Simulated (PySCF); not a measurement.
Os(C5H4Me)(CO)2(GeH3), C8H10GeO2Os (singlet state).
Structure used (PBE0-D3(BJ)/def2-SVP), in Å, numbered top down from 1:
```xyz
22
C8H10GeO2Os angstrom
Os    -0.4844    0.0217   -0.5009
C      1.0266    0.8918    0.9894
C      2.1146    1.8616    0.6656
C     -0.2876    1.2088    1.4381
C     -0.9818   -0.0145    1.7285
C     -0.0911   -1.0899    1.4589
C      1.1413   -0.5429    0.9933
H      2.7736    1.4761   -0.1244
H      2.7341    2.0500    1.5573
H      1.7021    2.8221    0.3289
H     -0.6856    2.2149    1.5616
H     -1.9968   -0.1027    2.1108
H     -0.3125   -2.1490    1.5842
H      2.0303   -1.1092    0.7212
C      0.4575    0.2804   -2.0979
O      1.0871    0.4563   -3.0461
C     -2.0247    0.7548   -1.2823
O     -2.9749    1.2272   -1.7283
Ge    -1.2226   -2.1768   -1.4341
H     -2.3067   -2.8249   -0.5335
H     -0.0474   -3.1874   -1.4864
H     -1.8153   -2.1135   -2.8609
```

The closed-shell ground state was solved at several levels (PySCF, density fitting, gas phase). Atoms past krypton carry effective core potentials; spin–orbit coupling is left out.

| level | basis functions | total energy (Eh) | HOMO (eV) | LUMO (eV) | gap (eV) | dipole (D) |
| --- | --- | --- | --- | --- | --- | --- |
| PBE0/pcSseg-1 (pcSseg-2 on Ge, def2-TZVP on Os) | 323 | -2628.3424 | -6.72 | -0.72 | 6.00 | 5.20 |
| B3LYP/pcSseg-1 (pcSseg-2 on Ge, def2-TZVP on Os) | 323 | -2629.2141 | -6.50 | -0.94 | 5.56 | 5.22 |
| CAM-B3LYP/def2-SVPD | 359 | -2628.3691 | -7.89 | 0.26 | 8.15 | 5.12 |

Question: Estimate the row for PBE/pcSseg-1 (pcSseg-2 on Ge, def2-TZVP on Os), a basis of 323 functions; the other rows only guide the guess.

Answer: Total energy -2628.3463 Eh, HOMO -5.71 eV, LUMO -1.67 eV, gap 4.04 eV, dipole 5.05 D.

Question: Over all these levels, which gives the widest orbital gap and which the narrowest?

Answer: CAM-B3LYP/def2-SVPD (range-separated hybrid) has the widest, 8.15 eV, and PBE/pcSseg-1 (pcSseg-2 on Ge, def2-TZVP on Os) (GGA) the narrowest, 4.04 eV. Functional and basis both differ between the two, so the spread mixes both effects.

Question: In the pcSseg-1 (pcSseg-2 on Ge, def2-TZVP on Os) basis, how does the gap go with the fixed share of exact exchange?

Answer: PBE (0 %) 4.04 eV; B3LYP (20 %) 5.56 eV; PBE0 (25 %) 6.00 eV. Each rise in the share widens the gap here.

Question: How far do the dipole and the HOMO energy spread over the levels?

Answer: The dipole runs from 5.05 to 5.22 D (mean 5.15 D) and the HOMO from -7.89 to -5.71 eV.

Time and hardware: 4 timed runs behind this (inputs of 22 atoms) needed 55 s to 2.7 min of wall time each, on 2 threads of Intel Xeon 6975P-C. Among them: TDDFT CAM-B3LYP/def2-SVPD, 2.7 min. The hosts were shared, so the times are rough.
